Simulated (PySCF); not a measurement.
Molfile (atoms numbered from 1):
```
C6H10NPS
     RDKit          3D

 19 19  0  0  0  0  0  0  0  0999 V2000
    1.8856    1.8852    0.7621 C   0  0  0  0  0  0  0  0  0  0  0  0
    1.8004    0.6143   -0.0167 C   0  0  0  0  0  0  0  0  0  0  0  0
    3.2082   -0.0049   -0.7803 S   0  0  0  0  0  0  0  0  0  0  0  0
    2.5080   -1.4370   -1.3753 C   0  0  0  0  0  0  0  0  0  0  0  0
    0.8490   -1.7000   -1.0723 P   0  0  0  0  0  0  0  0  0  0  0  0
    0.6657   -0.1635   -0.1535 C   0  0  0  0  0  0  0  0  0  0  0  0
   -0.5568    0.2546    0.4030 N   0  0  0  0  0  0  0  0  0  0  0  0
   -1.4856   -0.7949    0.7458 C   0  0  0  0  0  0  0  0  0  0  0  0
   -1.1954    1.3678   -0.2665 C   0  0  0  0  0  0  0  0  0  0  0  0
    1.6698    2.7736    0.1442 H   0  0  0  0  0  0  0  0  0  0  0  0
    1.1377    1.8489    1.5685 H   0  0  0  0  0  0  0  0  0  0  0  0
    2.8829    2.0257    1.2038 H   0  0  0  0  0  0  0  0  0  0  0  0
    3.1638   -2.1185   -1.9216 H   0  0  0  0  0  0  0  0  0  0  0  0
   -1.9469   -1.2788   -0.1422 H   0  0  0  0  0  0  0  0  0  0  0  0
   -2.2986   -0.3786    1.3603 H   0  0  0  0  0  0  0  0  0  0  0  0
   -0.9775   -1.5733    1.3329 H   0  0  0  0  0  0  0  0  0  0  0  0
   -2.0087    1.7623    0.3627 H   0  0  0  0  0  0  0  0  0  0  0  0
   -0.4796    2.1816   -0.4407 H   0  0  0  0  0  0  0  0  0  0  0  0
   -1.6271    1.0800   -1.2483 H   0  0  0  0  0  0  0  0  0  0  0  0
  1  2  1  0
  2  3  1  0
  3  4  1  0
  4  5  2  0
  5  6  1  0
  6  7  1  0
  7  8  1  0
  7  9  1  0
  6  2  2  0
  1 10  1  0
  1 11  1  0
  1 12  1  0
  4 13  1  0
  8 14  1  0
  8 15  1  0
  8 16  1  0
  9 17  1  0
  9 18  1  0
  9 19  1  0
M  END
```

Geometry: PBE0-D3(BJ)/def2-SVP; GIAO absolute shieldings from PySCF 2.14, gas phase, non-relativistic, averaged over equivalent atoms.

At HF/pcSseg-1 (217 basis functions, 19 s wall time on 1 thread of an Arm Neoverse V2, shared host):
```csv
atoms,σ (ppm)
C4,7.9
C6,10.6
C2,40.9
C8/C9,148.3
C1,176.4
S3,261.0
P5,119.3
N7,234.2
H13,22.77
H10/H11/H12,29.11
H14/H15/H16/H17/H18/H19,29.19
```

Problem. What do these become at PBE0/pcSseg-1?

Solution. 
```json
{"atoms": "C4", "σ at PBE0/pcSseg-1": "24.2", "change": "+16.3"}
{"atoms": "C6", "σ at PBE0/pcSseg-1": "2.8", "change": "-7.8"}
{"atoms": "C2", "σ at PBE0/pcSseg-1": "39.0", "change": "-1.9"}
{"atoms": "C8/C9", "σ at PBE0/pcSseg-1": "138.0", "change": "-10.3"}
{"atoms": "C1", "σ at PBE0/pcSseg-1": "169.2", "change": "-7.2"}
{"atoms": "S3", "σ at PBE0/pcSseg-1": "185.4", "change": "-75.6"}
{"atoms": "P5", "σ at PBE0/pcSseg-1": "97.3", "change": "-22.0"}
{"atoms": "N7", "σ at PBE0/pcSseg-1": "206.2", "change": "-28.0"}
{"atoms": "H13", "σ at PBE0/pcSseg-1": "23.02", "change": "+0.25"}
{"atoms": "H10/H11/H12", "σ at PBE0/pcSseg-1": "28.74", "change": "-0.37"}
{"atoms": "H14/H15/H16/H17/H18/H19", "σ at PBE0/pcSseg-1": "28.64", "change": "-0.55"}
```

The largest change is at S3 (aromatic ring sulfur). Cost: 217 basis functions, 37 s wall time on 1 thread of an Arm Neoverse V2, shared host. The order of the carbon signals changes between the two levels.
